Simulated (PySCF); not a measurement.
Lowest singlet excitation (eV) of eight silicon and germanium compounds: TDA-PBE beside TDA-LC-ωPBE, computed with PySCF for isolated molecules in the bases named; differences from unrounded values. The eight are the first of their class met in an unordered collection, after screening for sound electronic states; none was chosen by its value. Each molecule has one DFT geometry for both levels.

| molecule | basis | TDA-LC-ωPBE | TDA-PBE | difference |
|---|---|---|---|---|
| Si(H)(F)2(Et) (C2H6F2Si), SMILES CC[SiH](F)F | def2-SVPD | 8.77 | 7.33 | -1.44 |
| C2H6N2Si2, SMILES C1=NC=N[SiH2][SiH2]1 | def2-SVPD | 3.10 | 2.33 | -0.77 |
| C3H10FNSi, SMILES N[SiH2]C(C)(F)C | def2-SVPD | 6.92 | 5.48 | -1.45 |
| C2H10FNSi2, SMILES CC[SiH2][Si@@H](N)F | def2-SVPD | 7.22 | 5.99 | -1.23 |
| C3H12OSi2, SMILES C[SiH](C)C[SiH2]O | def2-SVPD | 7.58 | 6.12 | -1.46 |
| Si(H)(Cl)(Me)(NH2) (CH6ClNSi), SMILES C[SiH](N)Cl | def2-SVPD | 7.55 | 6.28 | -1.28 |
| BrClFHOSi, SMILES F[Si](Br)(Cl)O | def2-SVPD | 7.57 | 6.33 | -1.24 |
| C3H10Si3, SMILES C=C1[SiH2][SiH2][C@H]1[SiH3] | def2-SVPD | 6.01 | 4.92 | -1.09 |

TDA-PBE lies below TDA-LC-ωPBE in 8 and above it in 0 of the eight; the mean signed difference is -1.25 and the largest -1.46 eV.
